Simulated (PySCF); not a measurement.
C3H5BN2, SMILES N1=CB(C=C1)N. Atoms are numbered in the order given.

```xyz
11

N     -0.0098    -2.1637     0.0000
B     -0.0379    -0.7691     0.0000
C     -1.2513     0.2295     0.0000
C     -0.6582     1.4513     0.0000
N      0.7991     1.4727     0.0000
C      1.2167     0.2439     0.0000
H      0.8567    -2.7041     0.0000
H     -0.8512    -2.7428     0.0000
H     -2.3407     0.0857     0.0000
H     -1.1539     2.4367     0.0000
H      2.3096     0.0590     0.0000
```

Coordinates come from a PBE-D3(BJ)/def2-SVP optimisation. The structure was generated by enumeration, and PubChem lists no compound with its InChIKey, so it may never have been made. The values are those of a single conformer.

Level of theory: PySCF with PBE/def2-TZVP.

Atomic charges (e):

| atom | meta-Löwdin | Löwdin |
|---|---|---|
| N1 | -0.38 | 0.11 |
| B2 | 0.09 | -0.65 |
| C3 | -0.27 | -0.10 |
| C4 | 0.01 | -0.15 |
| N5 | -0.23 | 0.14 |
| C6 | -0.07 | -0.13 |
| H7 | 0.25 | 0.19 |
| H8 | 0.25 | 0.19 |
| H9 | 0.12 | 0.14 |
| H10 | 0.12 | 0.13 |
| H11 | 0.11 | 0.13 |

**Question.** Give the Mayer and Wiberg (Löwdin basis) orders of the bonds. (Estimate from the structure and the level; the computed values follow.)

**Answer.** 
```json
[
 {"bond": "N1–B2", "Mayer": "1.45", "Wiberg": "1.87"},
 {"bond": "B2–C3", "Mayer": "1.01", "Wiberg": "1.17"},
 {"bond": "C3–C4", "Mayer": "1.83", "Wiberg": "1.92"},
 {"bond": "C4–N5", "Mayer": "1.09", "Wiberg": "1.32"},
 {"bond": "B2–C6", "Mayer": "0.98", "Wiberg": "1.08"},
 {"bond": "N5–C6", "Mayer": "1.90", "Wiberg": "2.16"},
 {"bond": "N1–H7", "Mayer": "0.90", "Wiberg": "0.89"},
 {"bond": "N1–H8", "Mayer": "0.90", "Wiberg": "0.89"},
 {"bond": "C3–H9", "Mayer": "0.93", "Wiberg": "0.83"},
 {"bond": "C4–H10", "Mayer": "0.96", "Wiberg": "0.86"},
 {"bond": "C6–H11", "Mayer": "0.93", "Wiberg": "0.86"}
]
```
